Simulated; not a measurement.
```yaml
crystal:
  periodic: [false, false, false]
  atoms:
    - {symbol: C, position_ang: [0.308152, -2.608080, 2.354991]}
    - {symbol: O, position_ang: [0.356565, -1.647185, 1.134792]}
    - {symbol: Sc, position_ang: [0.275792, -0.203521, -0.357737]}
    - {symbol: C, position_ang: [1.455928, -0.685750, -2.462677]}
    - {symbol: O, position_ang: [-1.363060, 3.522163, 0.018369]}
    - {symbol: Si, position_ang: [-1.663060, 3.222163, -0.031631]}
    - {symbol: H, position_ang: [1.440948, -2.859403, 2.756225]}
    - {symbol: H, position_ang: [-0.225398, -3.671173, 2.050791]}
    - {symbol: H, position_ang: [-0.325274, -2.117127, 3.285710]}
    - {symbol: H, position_ang: [2.260728, 0.203383, -2.738209]}
    - {symbol: H, position_ang: [0.671706, -0.731115, -3.410280]}
    - {symbol: H, position_ang: [2.074095, -1.745677, -2.456572]}
    - {symbol: H, position_ang: [-1.421355, 4.214183, -1.350650]}
    - {symbol: H, position_ang: [-1.152713, 4.036910, 1.332750]}
    - {symbol: H, position_ang: [-3.301204, 2.937633, 0.113536]}
basis:
  gaussian: {orbitals: cc-pVDZ, point_charges: [{charge: 0.50, position_ang: [5.656, -0.371, -0.511]}]}
hamiltonian: {xc: {name: B97}}
output: {forces: true}
```

```sh
$ dft run in.yaml --threads 2 --pin off --events-out ev --progress --plain --max-ram 22528MiB --backend cpu
```

Shortened log:

```
Functional definition: B97
1566 factors; integrals over basis functions are off by at most 1.4e-3 eV
mean field evaluation 1: about -34343.3114 eV, gradient 9.2e1 eV
mean field evaluation 2: about -33700.9055 eV, gradient 4.3e2 eV
mean field evaluation 4: about -34107.4941 eV, gradient 2.4e2 eV
mean field evaluation 8: about -34363.7790 eV, gradient 5.5e0 eV
mean field evaluation 16: about -34364.2994 eV, gradient 7.6e-2 eV
mean field evaluation 32: about -34364.2996 eV, gradient 3.5e-4 eV
a density is far from that of the atoms, so the factors are made again for it
1641 factors; integrals over basis functions are off by at most 1.5e-3 eV
mean field -34364.29944449 eV, -1262.8647116264 hartree, gradient 1.4e-5 eV, S^2 0.000000; 0 other end points of the search recorded, 0 dependent functions left out
reference -34364.29950383 eV, -1262.8647138069 hartree; 36, 36 occupied and 126, 126 virtual orbitals, 1641 factors
Total energy: -34364.29950383 eV, -1262.8647138069 hartree
Atom 0 at     0.308152    -2.608080     2.354991 Å, force    -0.064918    -0.084670     0.123112 eV/Å
Atom 1 at     0.356565    -1.647185     1.134792 Å, force    -0.133769     0.467302     0.000239 eV/Å
Atom 2 at     0.275792    -0.203521    -0.357737 Å, force     0.121455    -1.946173     1.251199 eV/Å
Atom 3 at     1.455928    -0.685750    -2.462677 Å, force     0.511927    -0.078752    -0.819860 eV/Å
Atom 4 at    -1.363060     3.522163     0.018369 Å, force  2285.132911  2283.081733   383.649277 eV/Å
Atom 5 at    -1.663060     3.222163    -0.031631 Å, force -2285.172382 -2286.541954  -386.915669 eV/Å
Atom 6 at     1.440948    -2.859403     2.756225 Å, force    -2.636217     0.764067    -1.157120 eV/Å
Atom 7 at    -0.225398    -3.671173     2.050791 Å, force     1.263847     2.679287     0.480896 eV/Å
Atom 8 at    -0.325274    -2.117127     3.285710 Å, force     1.504647    -0.974797    -2.417015 eV/Å
Atom 9 at     2.260728     0.203383    -2.738209 Å, force    -1.788962    -1.950119     0.579813 eV/Å
Atom 10 at     0.671706    -0.731115    -3.410280 Å, force     1.774059     0.106384     2.178889 eV/Å
Atom 11 at     2.074095    -1.745677    -2.456572 Å, force    -1.436061     2.395743    -0.017406 eV/Å
Atom 12 at    -1.421355     4.214183    -1.350650 Å, force    -1.979516    -0.534843    -3.591070 eV/Å
Atom 13 at    -1.152713     4.036910     1.332750 Å, force     0.297492     1.275659     6.631936 eV/Å
Atom 14 at    -3.301204     2.937633     0.113536 Å, force     2.572149     1.351033     0.046138 eV/Å
Dipole moment:     0.281486    -1.408837     0.052893 e Å
```

(1) Something in this input is off. What?

Results:

(1) One atom was put on top of another. The run converged. The result belongs to that input, not to the molecule as meant.
